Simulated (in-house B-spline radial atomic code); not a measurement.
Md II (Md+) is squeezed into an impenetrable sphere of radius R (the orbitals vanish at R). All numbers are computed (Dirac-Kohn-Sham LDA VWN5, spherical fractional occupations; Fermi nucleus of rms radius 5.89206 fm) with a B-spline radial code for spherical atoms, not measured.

Energies in eV above the free ion in [Rn] 5f13 7s1:

```json
{"R (bohr)": "7.36", "highest level (eV)": "-9.77", "[Rn] 5f13 7s1": "0.1167", "[Xe] 4f14 5d10 5f13 6s2 6p5 7s1 7f1": "50.86", "[Rn] 5f13 7d1": "12.66"}
{"R (bohr)": "6.76", "highest level (eV)": "-9.57", "[Rn] 5f13 7s1": "0.252", "[Xe] 4f14 5d10 5f13 6s2 6p5 7s1 7f1": "54.37", "[Rn] 5f13 7d1": "14.38"}
{"R (bohr)": "5.13", "highest level (eV)": "-7.5", "[Rn] 5f13 7s1": "1.969", "[Xe] 4f14 5d10 5f13 6s2 6p5 7s1 7f1": "73.25", "[Rn] 5f13 7d1": "24.5"}
{"R (bohr)": "4.1", "highest level (eV)": "-1.9", "[Rn] 5f13 7s1": "8.004", "[Xe] 4f14 5d10 5f13 6s2 6p5 7s1 7f1": "104.4", "[Rn] 5f13 7d1": "42.55"}
{"R (bohr)": "3.79", "highest level (eV)": "1.85", "[Rn] 5f13 7s1": "12.8", "[Xe] 4f14 5d10 5f13 6s2 6p5 7s1 7f1": "121.6", "[Rn] 5f13 7d1": "53.1"}
{"R (bohr)": "2.84", "highest level (eV)": "33.5", "[Rn] 5f13 7s1": "68.03", "[Xe] 4f14 5d10 5f13 6s2 6p5 7s1 7f1": "248.1", "[Rn] 5f13 7d1": "138.8"}
{"R (bohr)": "2.79", "highest level (eV)": "36.9", "[Rn] 5f13 7s1": "75.18", "[Xe] 4f14 5d10 5f13 6s2 6p5 7s1 7f1": "261.4", "[Rn] 5f13 7d1": "148.4"}
{"R (bohr)": "2.02", "highest level (eV)": "160", "[Rn] 5f13 7s1": "426", "[Xe] 4f14 5d10 5f13 6s2 6p5 7s1 7f1": "778.9", "[Rn] 5f13 7d1": "558.6"}
{"R (bohr)": "1.69", "highest level (eV)": "315", "[Rn] 5f13 7s1": "1037", "[Xe] 4f14 5d10 5f13 6s2 6p5 7s1 7f1": "1544", "[Rn] 5f13 7d1": "1217"}
{"R (bohr)": "1.34", "highest level (eV)": "707", "[Rn] 5f13 7s1": "3106", "[Xe] 4f14 5d10 5f13 6s2 6p5 7s1 7f1": "3905", "[Rn] 5f13 7d1": "3364"}
```

(1) Does [Xe] 4f14 5d10 5f13 6s2 6p5 7s1 7f1 fall below [Rn] 5f13 7s1 under compression?

(2) Does [Rn] 5f13 7d1 fall below [Rn] 5f13 7s1 under compression?

The highest level is first positive in the row R = 3.79 bohr, pushed up by confinement above the zero of the free ion's potential. Each configuration is held fixed and needn't be the lowest in the sphere.

Answers

(1) No, it stays above over the whole range.

(2) No, it stays above over the whole range.

Run times: 31 timed runs behind this took 0.89 to 2.1 s of wall time each (median 1.1 s), on one thread (processor not recorded).
